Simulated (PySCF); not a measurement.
Al(Me)(PH2)2 (CH7AlP2), SMILES [CH3][Al]([PH2])[PH2]. Atoms are numbered in the order given.

```xyz
11

Al     0.0070     0.3915     0.0000
C      0.0015     2.3460     0.0000
H      1.0388     2.7273     0.0000
H     -0.4926     2.7627     0.8933
H     -0.4926     2.7627    -0.8933
P     -0.1154    -0.7965     1.9868
H      0.8241     0.0290     2.6703
H      0.8303    -1.7910     1.6064
P     -0.1154    -0.7965    -1.9868
H      0.8303    -1.7910    -1.6064
H      0.8241     0.0290    -2.6703
```
Charge 0, spin multiplicity 1.

Geometry optimised at ωB97X-D3(BJ)/def2-SVP. One conformer was computed; it need not be the lowest.

Two levels are set side by side: PBE/pcSseg-1 (PySCF) and PBE0/pcSseg-1 (PySCF). GIAO shifts against PH3 (³¹P), TMS (¹H), TMS (¹³C) at the same level; non-relativistic, no solvent, atoms listed together averaged. Differences are taken from unrounded values.

```csv
quantity,PBE0
δ(¹³C) of C2 (ppm),-1.3
"δ(³¹P) of P6, P9 (ppm)",-0.5
"δ(¹H) of H7, H8, H10, H11 (ppm)",1.74
```

Task: What does PBE give, and how far is it from PBE0? (The exact figures need the calculation; the answer reports its results.)

Result: 
| quantity | PBE | PBE minus PBE0 |
|---|---|---|
| δ(¹³C) of C2 (ppm) | -0.6 | 0.8 |
| δ(³¹P) of P6, P9 (ppm) | 10.2 | 10.6 |
| δ(¹H) of H7, H8, H10, H11 (ppm) | 1.82 | 0.08 |

Rough cost on one machine, each run with all the roots and properties that it gave: PBE0 against PBE within a factor of 2.
